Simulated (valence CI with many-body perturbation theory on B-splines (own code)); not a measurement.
The numbers below are computed, except where a source is named.
## Run record, Og IV

The program does CI of the valence electrons with many-body perturbation theory for a frozen closed Dirac-Fock core.

Command, and the settings that its task file holds:

```sh
python run_cv.py task.json out
```

```
atom Og  Z=118  mass_number=295  rms_radius_fm=6.1352
core [Rn] 5f14 6d10
valence 7s2 8p3
avg = 1
basis = S
breit = 1
cap = 10000
capref = 1200
cscale = 1
de = 0.0
dress = 0
eps = 2e-08
extrap = 1
h = 0.27
hh = 1
l2 = 3
lcore = 6
maxit = 60
n2 = 5
natural = 1
nlev = 20
nno = [3, 3, 3, 2, 1]
nroot = 26
nsp = [3, 3, 2, 1, 0]
pt2 = 1
qed = 1
rpa = 1
s1 = 1
s2 = 1
s3 = 1
screen = 1
tol = 2e-05
whole = 1
```

(1) What became of the run, and why?

Results:

(1) It gave no result: the start configuration must fill the lowest shells above the core. The program said: "8p is not the lowest shell of its kind above the core".

Run time: the calculation behind this lasted 0.6 s of wall time on one thread of AMD EPYC 9R45 (Zen 5). The host was shared with other jobs, which can slow a run.
